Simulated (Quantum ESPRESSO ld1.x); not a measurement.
All-electron atom: No2+ in [Xe] 4f14 5d10 5f14 6s1 6p6 6d1 (not the ground configuration).

Calculated with ld1.x of Quantum ESPRESSO 7.5: Dirac Kohn-Sham, OLYP, spin-unpolarised, spherical densities, point nucleus; open shells fill j = l - 1/2 first.

Energy parts (eV):
| part | energy |
|---|---|
| total | -1001927 |
| kinetic | 1320858 |
| electron-nucleus | -2672893 |
| Hartree | 366303 |
| exchange-correlation | -16195 |

Orbitals (lengths in bohr, moments of r in powers of bohr; <r^-3> diverges for s and p1/2):
orbital  occ.  eigenvalue (eV)   <1/r>       <r^4>  <r^-3>      <r>
1s1/2       2      -150005.726   151.4   1.096e-07       -  0.01157
2s1/2       2       -29204.781   39.22  0.00001404       -  0.04770
2p1/2       2       -28229.023   38.99   7.769e-06       -  0.03802
2p3/2       4       -21730.956   25.71  0.00001798   51750  0.04974
3s1/2       2        -7616.739   14.02   0.0004999       -   0.1251
3p1/2       2        -7178.216   13.88   0.0004164       -   0.1168
3p3/2       4        -5640.108   10.34   0.0007644   13450   0.1377
3d3/2       4        -4985.314   10.25   0.0004702    2420   0.1180
3d5/2       6        -4695.019   9.624   0.0005544    1740   0.1239
4s1/2       2        -2063.150   6.001    0.009664       -   0.2695
4p1/2       2        -1860.761   5.873    0.009604       -   0.2664
4p3/2       4        -1439.127   4.663     0.01639    3758   0.3059
4d3/2       4        -1130.056   4.494     0.01619   649.4   0.2990
4d5/2       6        -1056.233   4.274     0.01859   452.3   0.3101
4f5/2       6         -648.495   4.042     0.01683   118.6   0.2918
4f7/2       8         -627.721   3.959     0.01796   109.3   0.2971
5s1/2       2         -491.296   2.732      0.1543       -   0.5451
5p1/2       2         -407.143   2.612      0.1772       -   0.5606
5p3/2       4         -295.943   2.144      0.3080   982.9   0.6436
5d3/2       4         -175.501   1.926      0.4649   146.6   0.7000
5d5/2       6         -159.220   1.835      0.5457   99.82   0.7281
6s1/2       1          -82.882   1.133       3.694       -    1.197
6p1/2       2          -57.523   1.008       5.840       -    1.326
6p3/2       4          -40.075  0.8079       12.51   142.0    1.597
5f5/2       6          -26.377   1.327       3.164   14.61    1.005
5f7/2       8          -23.952   1.284       3.766   12.97    1.040
7s1/2       0          -17.085  0.4004       178.8       -    3.145
6d3/2       1          -14.917  0.5225       86.47   9.196    2.446
6d5/2       0          -13.946  0.4875       110.7   5.773    2.608
7p1/2       0          -12.603  0.3275       369.2       -    3.782
7p3/2       0          -10.869  0.2834       612.3   15.54    4.335

The highest occupied level is 6d3/2 at -14.917 eV. The configuration is held as typed, so some empty levels lie below it. The density falls to 0.001 e/bohr^3 at r = 3.75 bohr. Summed over all electrons, <r^2> = 54.67 bohr^2, which gives a Langevin (diamagnetic) susceptibility term of -43.3 x 10^-6 cm^3/mol.

Run time: the calculation behind this took 2 s of wall time on one thread (processor not recorded).
